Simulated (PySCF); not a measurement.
The aim was a calculation of hydrogen telluride (H$_{2}$Te), singlet, geometry from GFN2-xTB (core potentials on Te) with PySCF with CASSCF(6,5)/def2-SVP.

PySCF was given this input:
```python
from pyscf import gto, scf, mcscf
import numpy

mol = gto.Mole()
mol.atom = '''
    Te    0.00034058    0.04366317    0.00332278
    H    -1.14673303   -1.12518402   -0.10193404
    H     1.12902285   -1.14530078   -0.07085056
'''
mol.basis = 'def2-svp'
mol.ecp = {'Te': 'def2-svp'}
mol.verbose = 4
mol.build()

mf = scf.RHF(mol)
mf.kernel()
mc = mcscf.CASSCF(mf, 5, 7)
mc.fix_spin_(ss=0.0)
mc.kernel()
occ = numpy.linalg.eigvalsh(mc.fcisolver.make_rdm1(mc.ci, mc.ncas, mc.nelecas))[::-1]
ss = mc.fcisolver.spin_square(mc.ci, mc.ncas, mc.nelecas)[0]
print('natural occupations', occ.round(4), ' <S^2>', round(ss, 4))
```

What the program printed (banner, timings and long lists left out):

```
******** <class 'pyscf.scf.hf.RHF'> ********
method = RHF
initial guess = minao
damping factor = 0
level_shift factor = 0
DIIS = <class 'pyscf.scf.diis.CDIIS'>
diis_start_cycle = 1
diis_space = 8
diis_damp = 0
SCF conv_tol = 1e-09
SCF conv_tol_grad = None
SCF max_cycles = 50
direct_scf = True
direct_scf_tol = 1e-13
Set gradient conv threshold to 3.16228e-05
Initial guess from minao.
init E= -239.450267985494
  HOMO = -1.02036992848737  LUMO = -0.55211573557216  gap/eV = 12.74185
cycle= 1 E= -267.335197382514  delta_E= -27.9  |g|= 1.88  |ddm|=  6.9
  HOMO = -0.102093791995642  LUMO = 0.181476039043734  gap/eV = 7.71633
cycle= 2 E= -268.055480499412  delta_E= -0.72  |g|= 0.703  |ddm|= 4.16
  HOMO = -0.309856733737847  LUMO = 0.0923443083262603  gap/eV = 10.94445
cycle= 3 E= -268.138976827164  delta_E= -0.0835  |g|= 0.0377  |ddm|= 0.924
  HOMO = -0.322716504183122  LUMO = 0.0955321035692798  gap/eV = 11.38112
cycle= 4 E= -268.139728316594  delta_E= -0.000751  |g|= 0.0103  |ddm|= 0.0622
  HOMO = -0.323123258830369  LUMO = 0.0962453225281967  gap/eV = 11.41160
cycle= 5 E= -268.139810261647  delta_E= -8.19e-05  |g|= 0.00144  |ddm|= 0.0236
  HOMO = -0.323197325859269  LUMO = 0.0964479908494713  gap/eV = 11.41913
cycle= 6 E= -268.139812289052  delta_E= -2.03e-06  |g|= 0.000306  |ddm|= 0.00399
  HOMO = -0.323218913708638  LUMO = 0.0964536834217364  gap/eV = 11.41987
cycle= 7 E= -268.139812360032  delta_E= -7.1e-08  |g|= 4.02e-05  |ddm|= 0.000973
  HOMO = -0.323223154778479  LUMO = 0.0964469951383213  gap/eV = 11.41981
cycle= 8 E= -268.139812361184  delta_E= -1.15e-09  |g|= 4.76e-06  |ddm|= 0.000159
  HOMO = -0.323224023557111  LUMO = 0.096447102971009  gap/eV = 11.41983
cycle= 9 E= -268.139812361199  delta_E= -1.47e-11  |g|= 8.05e-07  |ddm|= 1.37e-05
  HOMO = -0.3232240423798  LUMO = 0.0964470536870179  gap/eV = 11.41983
Extra cycle  E= -268.139812361199  delta_E= 1.14e-13  |g|= 2.99e-07  |ddm|= 2.01e-06
converged SCF energy = -268.139812361199
Traceback (most recent call last):
  File "input.py", line 19, in <module>
  File "site-packages/pyscf/mcscf/mc1step.py", line 870, in kernel
  File "site-packages/pyscf/mcscf/casci.py", line 875, in check_sanity
  File "site-packages/pyscf/mcscf/casci.py", line 825, in ncore
AssertionError
```

**Question.** Diagnose this run.

**Answer.** The active electrons leave an odd number for the core. The run stops with an error: `AssertionError`. Mend: 6 active electrons.
```diff
 mf.kernel()
-mc = mcscf.CASSCF(mf, 5, 7)
+mc = mcscf.CASSCF(mf, 5, 6)
 mc.fix_spin_(ss=0.0)
```
The mended run converges to -268.17620 Eh.
